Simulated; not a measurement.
Reactions of `C[CH](C)[Sn][Cl]`.

Isolated molecules relaxed with PBE0-D4/def2-TZVP; ΔE leaves out vibrations. CCSD(T)/CBS adds triple-zeta CCSD(T) − MP2 to the extrapolated MP2 energy (def2 sets, frozen cores). This one scheme is used for every species. Triplets are unrestricted, without spin–orbit coupling. Elements past krypton have def2 core potentials. For Sn outer-core shells are correlated without core-valence functions, which leaves a few kJ/mol of doubt a bond. Each species was taken in one conformer, which may not be the lowest.

Order these by ΔE at CCSD(T)/CBS, lowest first. (Estimate.)
A. `C[CH](C)[Sn][Cl]` + CH₃SH → `C[S][Sn][Cl]` + `CCC`
B. `C[CH](C)[Sn][Cl]` + `O[SiH3]` → `[SiH3][O][Sn][Cl]` + `CCC`
C. `C[CH](C)[Sn][Cl]` → `C[CH2][Sn][Cl]` + `[CH2]` (triplet)
D. `C[CH](C)[Sn][Cl]` + CH₄ → `[CH3][Sn][Cl]` + `CCC`
E. `C[CH](C)[Sn][Cl]` + `OB(O)F` → `COB(O)F` + `C[CH2][Sn][Cl]`
F. `C[CH](C)[Sn][Cl]` + H₂ → `C[CH2][Sn][Cl]` + CH₄
G. `C[CH](C)[Sn][Cl]` + `CCC` → `C[CH](C)[Sn][CH](C)C` + HCl
H. `C[CH](C)[Sn][Cl]` + HCl → `[Cl][Sn][Cl]` + `CCC`

H (-1.74 eV), A (-1.43 eV), B (-1.35 eV), F (-0.70 eV), D (-0.02 eV), E (+0.58 eV), G (+1.88 eV), C (+4.52 eV).

Largest T1 diagnostic: 0.015, for `[SiH3][O][Sn][Cl]`.

Wall times of runs on species here: PBE0-D4/def2-TZVP vibrational analysis (14 runs), 0.15 s to 2.8 min each. They ran on 2 to 8 threads of various AMD EPYC, Arm Neoverse and Intel Xeon processors (where recorded). Some shared hosts; development build.
